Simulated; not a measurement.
Results of a calculation; reference values are marked as such.
All-electron atom: Ac22+ in [Kr] 4d10 4f14 5s2 5p5 (the NIST ground configuration).

Code: a radial shooting solver on a logarithmic mesh with Libxc functionals. Model: non-relativistic Kohn-Sham, LB94 model potential, spin-polarised, spherical densities, point nucleus; open shells are filled with parallel spins first (spin-orbit coupling, left out, can overturn this in heavy ions); relativity is left out, which matters for an element this heavy.

Energy parts (hartree):
| part | energy |
|---|---|
| kinetic | 23580.6968 |
| electron-nucleus | -54663.0169 |
| Hartree | 7928.4334 |
(The LB94 potential has no energy functional, so no total or exchange-correlation energy is given.)

Orbitals (lengths in bohr, moments of r in powers of bohr; <r^-3> diverges for s and p1/2; r(90%) holds 90 % of the orbital's charge):
\begin{tabular}{lrrrrrr}
orbital & occ. & eigenvalue (hartree) & r(90%) & <r^-3> & <r> & <r^2> \\ \hline
1s up & 1 & -3472.787 & 0.0302 & - & 0.01698 & 0.0003852 \\
1s down & 1 & -3472.787 & 0.0302 & - & 0.01698 & 0.0003852 \\
2s up & 1 & -614.1109 & 0.109 & - & 0.07114 & 0.005926 \\
2s down & 1 & -614.1060 & 0.109 & - & 0.07114 & 0.005926 \\
2p up & 3 & -594.3764 & 0.0967 & 25480 & 0.05999 & 0.004352 \\
2p down & 3 & -594.3679 & 0.0967 & 25480 & 0.05999 & 0.004352 \\
3s up & 1 & -166.9355 & 0.258 & - & 0.1774 & 0.03583 \\
3s down & 1 & -166.9296 & 0.258 & - & 0.1774 & 0.03583 \\
3p up & 3 & -157.2820 & 0.250 & 5729 & 0.1684 & 0.03273 \\
3p down & 3 & -157.2754 & 0.250 & 5729 & 0.1684 & 0.03273 \\
3d up & 5 & -139.2163 & 0.225 & 1040 & 0.1460 & 0.02483 \\
3d down & 5 & -139.2110 & 0.225 & 1040 & 0.1460 & 0.02483 \\
4s up & 1 & -54.73893 & 0.541 & - & 0.3805 & 0.1626 \\
4s down & 1 & -54.73531 & 0.541 & - & 0.3806 & 0.1626 \\
4p up & 3 & -50.32366 & 0.546 & 1455 & 0.3802 & 0.1634 \\
4p down & 3 & -50.32057 & 0.546 & 1454 & 0.3803 & 0.1635 \\
4d up & 5 & -42.10906 & 0.555 & 242.5 & 0.3768 & 0.1628 \\
4d down & 5 & -42.10737 & 0.555 & 242.3 & 0.3769 & 0.1629 \\
4f up & 7 & -30.79279 & 0.561 & 61.79 & 0.3637 & 0.1540 \\
4f down & 7 & -30.79142 & 0.561 & 61.76 & 0.3638 & 0.1541 \\
5s up & 1 & -24.52088 & 1.04 & - & 0.7437 & 0.6149 \\
5s down & 1 & -24.50427 & 1.04 & - & 0.7427 & 0.6133 \\
5p up & 3 & -22.71094 & 1.07 & 419.7 & 0.7646 & 0.6518 \\
5p down & 2 & -22.69122 & 1.07 & 422.5 & 0.7635 & 0.6501 \\
\end{tabular}

The highest occupied level is 5p down at -617.46 eV. The electron density at the nucleus is 5.085e+05 e/bohr^3.

The run behind this took 0.21 s on one thread (processor not recorded).
